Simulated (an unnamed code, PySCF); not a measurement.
Reaction R1 + R2 → P1, each structure at its B3LYP-D3(BJ)/def2-TZVP stationary point, reached from a drawn start (curvature not checked).
R1: H4O4Si (SMILES O[Si](O)(O)O), charge 0, multiplicity 1.
P1, ClH5O4Si (SMILES Cl.O[Si](O)(O)O) (charge 0, multiplicity 1):
```tsv
atom	x (Å)	y (Å)	z (Å)
Si	0.2100	0.5721	0.0135
O	1.1921	0.2829	1.2802
H	0.8353	0.3824	2.1663
O	-1.2409	-0.1339	0.3859
H	-2.0156	0.2266	-0.0566
O	-0.1296	2.1398	-0.2808
H	0.4978	2.6495	-0.7993
O	0.9147	-0.0410	-1.3177
H	1.1834	-0.9652	-1.2973
Cl	-0.4664	-3.1306	-0.2171
H	-0.9810	-1.9828	0.1230
```
R2, HCl (SMILES Cl) (charge 0, multiplicity 1):
| atom | x (Å) | y (Å) | z (Å) |
|---|---|---|---|
| Cl | -0.6410 | 0.0000 | 0.0000 |
| H | 0.6410 | 0.0000 | 0.0000 |

P less R. No zero-point or thermal terms. One arrangement of each flexible species, with no search for the lowest. No counterpoise correction.

Cores are frozen in the correlated methods.

Run with the unnamed code (Gaussian basis) for Hartree–Fock, density functionals and correlated methods; PySCF for the D3/D4 terms. Each number belongs to the level named beside it.

Total energies in hartree:

```json
[
 {"structure": "R1", "PBE/def2-TZVPPD": "-592.704687", "B3LYP-D3(BJ)/def2-TZVPPD": "-593.207150", "CCSD(T)/aug-cc-pV(D+d)Z": "-591.939378"},
 {"structure": "P1", "PBE/def2-TZVPPD": "-1053.341801", "B3LYP-D3(BJ)/def2-TZVPPD": "-1054.055375", "CCSD(T)/aug-cc-pV(D+d)Z": "-1052.228745"},
 {"structure": "R2", "PBE/def2-TZVPPD": "-460.629110", "B3LYP-D3(BJ)/def2-TZVPPD": "-460.838316", "CCSD(T)/aug-cc-pV(D+d)Z": "-460.279683"}
]
```

Question: Work out the reaction energy at each level in kcal/mol (1 hartree = 627.50947 kcal/mol), and say how far PBE/def2-TZVPPD lies from CCSD(T)/aug-cc-pV(D+d)Z.

Answer: 
- PBE/def2-TZVPPD: (-1053.341801) − (-592.704687) − (-460.629110) = -0.008004 hartree = -5.02 kcal/mol
- B3LYP-D3(BJ)/def2-TZVPPD: (-1054.055375) − (-593.207150) − (-460.838316) = -0.009909 hartree = -6.22 kcal/mol
- CCSD(T)/aug-cc-pV(D+d)Z: (-1052.228745) − (-591.939378) − (-460.279683) = -0.009684 hartree = -6.08 kcal/mol
PBE/def2-TZVPPD less CCSD(T)/aug-cc-pV(D+d)Z: 1.06 kcal/mol. CCSD(T)/aug-cc-pV(D+d)Z is the level counted from, the highest shown, and no exact or measured value.

The unnamed code is a program for electronic structure.
